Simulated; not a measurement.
All-electron atom: Ds I in [Rn] 5f14 6d9 7s1 (a chosen configuration; the ground configuration is not known). All-electron calculation, scalar-relativistic Kohn-Sham, PBE, spin-polarised, spherical densities, point nucleus; open shells are filled with parallel spins first (spin-orbit coupling, left out, can overturn this in heavy ions). Program: a radial shooting solver on a logarithmic mesh with Libxc functionals.

Unscreened Slater integrals over Kohn-Sham orbitals (cm^-1). They are taken over the spin-up orbitals.

F0(6d,6d): 102840
F2(6d,6d): 53128
F4(6d,6d): 35006
F0(6d,7s): 84950
G2(6d,7s): 31583
F0(6d,6p): 122050
F2(6d,6p): 57142
G1(6d,6p): 62474
G3(6d,6p): 39106
F0(6d,5f): 131820
F2(6d,5f): 36675
F4(6d,5f): 17818
G1(6d,5f): 12481
G3(6d,5f): 11017
G5(6d,5f): 8827.0
F0(7s,7s): 75767
F0(7s,6p): 93245
G1(7s,6p): 10223
F0(7s,5f): 97470
G3(7s,5f): 3784.6
F0(6p,6p): 160280
F2(6p,6p): 87705
F0(6p,5f): 188100
F2(6p,5f): 76134
G2(6p,5f): 37570
G4(6p,5f): 29732
F0(5f,5f): 263350
F2(5f,5f): 133990
F4(5f,5f): 89218
F6(5f,5f): 66255

Derived for the open shells (J is the average intra-shell exchange parameter used in DFT+U). 6d: Racah B = F2/49 - 5 F4/441 = 687.4 cm^-1, C = 35 F4/441 = 2778 cm^-1, C/B = 4.04, F4/F2 = 0.659, J = (F2 + F4)/14 = 6295 cm^-1.

Cost: the run behind this took 0.48 s of wall time on one thread (processor not recorded).
